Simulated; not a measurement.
The numbers below are computed, except where a source is named.
Task: The moscovium ion Mc13+, 102 electrons, occupied as [Xe] 4f14 5d10 5f14 6s1 6p6 6d3 (not the ground configuration). Code: a radial shooting solver on a logarithmic mesh with Libxc functionals. Model: scalar-relativistic Kohn-Sham, r2SCAN, spin-polarised, spherical densities, finite nucleus; open shells are filled with parallel spins first (spin-orbit coupling, left out, can overturn this in heavy ions); meta-GGA in the generalised Kohn-Sham scheme; Fermi nuclear charge, rms radius 6.1 fm (estimated from 0.836 A^(1/3) + 0.57 fm). Some entries of the table are withheld. Estimate them.

orbital,occ.,eigenvalue (eV),<r> (bohr),<r^2> (bohr^2)
1s up,1,-207279.2,0.009298,0.0001275
1s down,1,-207279.0,0.009298,0.0001275
2s up,1,-43006.91,0.03909,0.001845
2s down,1,-43006.42,0.03909,0.001845
2p up,3,-31701.83,0.04012,0.001988
2p down,3,-31701.37,0.04012,0.001988
3s up,1,-11789.67,0.1025,0.01209
3s down,1,-11789.45,0.1025,0.01209
3p up,3,-8780.109,0.1131,0.01490
3p down,3,-8779.897,0.1131,0.01490
3d up,5,-7052.985,0.1048,0.01282
3d down,5,-7052.614,0.1048,0.01282
4s up,1,-3583.938,0.2185,0.05392
4s down,1,-3583.412,0.2185,0.05392
4p up,3,-2609.882,0.2475,0.06956
4p down,3,-2609.447,0.2474,0.06955
4d up,5,-1950.881,0.2560,0.07525
4d down,5,-1950.343,0.2559,0.07523
4f up,7,-1354.104,0.2424,0.06760
4f down,7,-1353.571,0.2423,0.06758
5s up,1,-1118.372,0.4302,0.2068
5s down,1,-1117.226,0.4302,0.2069
5p up,3,-793.5846,0.4999,0.2801
5p down,3,-792.6087,0.4998,0.2799
5d up,5,-549.6058,0.5598,0.3543
5d down,5,-548.4823,0.5590,0.3530
6s up,1,-387.5915,0.8458,0.7940
6s down,0,-383.8008,0.8412,0.7857
5f up,7,(1),0.6434,0.4761
5f down,7,(2),0.6402,0.4708
6p up,3,(3),1.014,1.139
6p down,3,(4),1.009,1.129
6d up,3,-211.3745,1.203,1.607
6d down,0,-205.9299,1.202,1.606

Result: 
(1) 5f up eigenvalue (eV): -326.4417
(2) 5f down eigenvalue (eV): -324.7863
(3) 6p up eigenvalue (eV): -289.6889
(4) 6p down eigenvalue (eV): -284.5826

The run behind this took 0.22 s on one thread (processor not recorded).
